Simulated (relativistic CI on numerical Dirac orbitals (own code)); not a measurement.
**Sensitivity of the levels of Ds81+ to α and to the nuclear radius**

These numbers are calculated, not measured: Dirac-Coulomb-Breit CI, KLI orbitals optimised for each configuration, derivatives by finite differences, unscaled Slater integrals, QED left out (own radial code, finite nucleus).

Configurations in the expansion (outside the closed core [Ar]): 3d10.4s, 3d10.4p, 3d10.4d, 3d10.4f, 3d10.5s, 3d10.5p, 3d10.5d, 3d9.4s2. Levels of other configurations are missing.

With x = (α/α₀)² − 1 an excitation energy changes as ω = ω₀ + qx; K = 2q/ω₀ is the relative enhancement. Terms are leading LS components, so labels can repeat. The field-shift factor is F = δν/δ⟨r²⟩ for the transition from the lowest level.

Lowest level 3d10.4s 2S_1/2.

```csv
Level,ω₀ (cm⁻¹),q (cm⁻¹),K,F (GHz/fm²)
3d10.4p 2P°_1/2,1677655,386300,0.461,-75900
3d10.4p 2P°_3/2,8782694,1.242e+07,2.83,-96100
3d10.4d 2D_3/2,11040899,1.266e+07,2.29,-95900
3d10.4d 2D_5/2,12338393,1.407e+07,2.28,-95600
3d10.4f 2F°_5/2,14616933,1.401e+07,1.92,-94900
3d10.4f 2F°_7/2,15032431,1.441e+07,1.92,-94800
3d10.5s 2S_1/2,25018230,7.543e+06,0.603,-50100
3d10.5p 2P°_1/2,25838592,7.69e+06,0.595,-85300
3d10.5p 2P°_3/2,29231314,1.331e+07,0.911,-95000
3d10.5d 2D_3/2,30329036,1.343e+07,0.885,-94900
3d9.4s2 2D_5/2,30683396,-1.492e+07,-0.973,100000
3d10.5d 2D_5/2,30971639,1.392e+07,0.899,-94800
3d9.4s2 2D_3/2,34187356,-1.148e+07,-0.672,101000
```

At this charge energies of transitions that change n are usually good to better than 1 %, and those within a shell (Δn = 0) to a few per cent.
